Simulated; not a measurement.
Two structures of CH6ClNSi, closed shell, reached by relaxing down either side of one saddle point (PBE0-D4/def2-TZVP). Energies are electronic, without zero-point energy. Computed with an electronic-structure code (basis: def2-TZVPP and def2-QZVPP); correlated methods freeze the cores. Extrapolation: Hartree–Fock as exp(−7.88 √X), correlation as X^−2.97. First:

Si1  (-0.145, 0.057, 0.621)
N2  (1.429, 0.677, 0.406)
C3  (-0.711, -0.783, -0.932)
H4  (-0.044, -1.611, -1.182)
H5  (-0.113, -0.829, 1.806)
Cl6  (-1.566, 1.508, 1.075)
H7  (1.944, 1.018, 1.202)
H8  (1.651, 1.213, -0.418)
H9  (-0.720, -0.079, -1.768)
H10  (-1.724, -1.170, -0.810)
(Å)

Second:

```json
{"atom": "Si1", "x (Å)": "-0.5814", "y (Å)": "-0.0857", "z (Å)": "0.4742"}
{"atom": "N2", "x (Å)": "1.3273", "y (Å)": "0.4379", "z (Å)": "0.1605"}
{"atom": "C3", "x (Å)": "-1.2636", "y (Å)": "-0.7957", "z (Å)": "-0.9143"}
{"atom": "H4", "x (Å)": "1.8331", "y (Å)": "-0.3988", "z (Å)": "-0.1160"}
{"atom": "H5", "x (Å)": "-0.2870", "y (Å)": "-0.8872", "z (Å)": "1.6872"}
{"atom": "Cl6", "x (Å)": "-1.0406", "y (Å)": "1.8705", "z (Å)": "1.0505"}
{"atom": "H7", "x (Å)": "1.7966", "y (Å)": "0.8827", "z (Å)": "0.9470"}
{"atom": "H8", "x (Å)": "1.3388", "y (Å)": "1.0778", "z (Å)": "-0.6302"}
{"atom": "H9", "x (Å)": "-1.6726", "y (Å)": "-0.2376", "z (Å)": "-1.7469"}
{"atom": "H10", "x (Å)": "-1.4506", "y (Å)": "-1.8638", "z (Å)": "-0.9120"}
```

Task: Which bonds change from the first to the second?

Result: CH₆ClNSi ([CH3][SiH]([NH2])[Cl]) → CH₃ClSi ([CH2][SiH][Cl]) + NH₃ (still joined by a long Si–N bond); bonds formed: N2–H4; bonds broken: C3–H4; bonds weakened to dative contacts: Si1–N2.

Task: Give the saddle point's structure and its height above each. (To be estimated.)

Result: Computed: 290.8 kJ/mol above the first and 51.6 kJ/mol above the second (CCSD(T) at an estimated basis limit (MP2 extrapolated from triple and quadruple zeta, plus CCSD(T) − MP2 in triple zeta)).
Si1  (-0.548, 0.094, 0.609)
N2  (1.224, 0.443, 0.104)
C3  (-0.787, -0.862, -0.859)
H4  (0.805, -0.361, -0.685)
H5  (-0.442, -0.605, 1.910)
Cl6  (-1.298, 1.991, 0.989)
H7  (1.964, 0.084, 0.696)
H8  (1.464, 1.371, -0.230)
H9  (-1.102, -0.327, -1.757)
H10  (-1.279, -1.828, -0.777)
(Å)

The T1 diagnostic stays at or below 0.012.

Labels in which every atom is bracketed show which atoms are joined, not bond orders.

For scale, one of the runs: CCSD(T)/def2-TZVPP, 230 basis functions, launched by `dft run in.yaml --threads 4 --pin off --events-out ev --progress --plain --max-ram 9574MiB`. Hardware: 4 CPU threads of an Arm Neoverse V2, shared host. Wall time 53 s; peak host memory 3.8 GiB.
